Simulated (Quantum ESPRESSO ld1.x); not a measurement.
Input file for ld1.x (Quantum ESPRESSO 7.5):

```
 &input
    zed=86.0,
    iswitch=1,
    rel=1,
    dft='PW91',
    config='[Hg] 6p4',
    verbosity='high',
    prefix='ld1',
    max_out_wfc=37,
    file_charge='ld1.rho',
 /
```

It prints (banner and zero overlaps left out):

```
     Program LD1 v.7.5 starts

     --------------------------- All-electron run ----------------------------

     scalar relativistic calculation

     atomic number is 86.00
     dft =PW91   lsd =0 sic =0 latt =0  beta=0.20 tr2=1.0E-14
     Exchange-correlation= PW91
                           (   1   4   2   2   0   0   0)
     mesh =2133 r(mesh) =  99.64887 a.u. xmin = -8.00 dx = 0.00800
     1 Ry =  13.60569312 eV, c = 137.03599908

     n l     nl                  e(Ry)          e(Ha)          e(eV)
     1 0     1S 1( 2.00)   -7252.879002578   -3626.439501289 -98680.4459673
     2 0     2S 1( 2.00)   -1321.921077062    -660.960538531 -17985.6525073
     2 1     2P 1( 6.00)   -1120.662989553    -560.331494777 -15247.3967302
     3 0     3S 1( 2.00)    -325.313197617    -162.656598809  -4426.1115356
     3 1     3P 1( 6.00)    -268.433508033    -134.216754016  -3652.2239342
     4 0     4S 1( 2.00)     -78.674309919     -39.337154959  -1070.4185174
     4 1     4P 1( 6.00)     -60.059532445     -30.029766223   -817.1515676
     3 2     3D 1(10.00)    -214.065803311    -107.032901656  -2912.5136280
     5 0     5S 1( 2.00)     -16.293992592      -8.146996296   -221.6910630
     5 1     5P 1( 6.00)     -10.860137383      -5.430068692   -147.7596965
     4 2     4D 1(10.00)     -39.650090075     -19.825045038   -539.4669579
     6 0     6S 1( 2.00)      -2.986180692      -1.493090346    -40.6290581
     5 2     5D 1(10.00)      -4.859899969      -2.429949985    -66.1223076
     4 3     4F 1(14.00)     -17.405686609      -8.702843304   -236.8164306
     6 1     6P 1( 4.00)      -1.839563002      -0.919781501    -25.0285297

     final scf error:  1.5E-15 reached in  38 iterations

     Etot =  -47114.914582 Ry,  -23557.457291 Ha, -641031.069325 eV

     Ekin =   54075.124124 Ry,   27037.562062 Ha,  735729.544417 eV
     Encl = -118129.268330 Ry,  -59064.634165 Ha,-1607230.573736 eV
     Eh   =   17781.125933 Ry,    8890.562966 Ha,  241924.542819 eV
     Exc  =    -841.896309 Ry,    -420.948155 Ha,  -11454.582825 eV
```

Run on one thread of a shared host, so times are rough (Intel(R) Xeon(R) Processor @ 2.60GHz): 0.74 s of CPU time, 0.77 s wall, 38 iterations on 2133 mesh points.
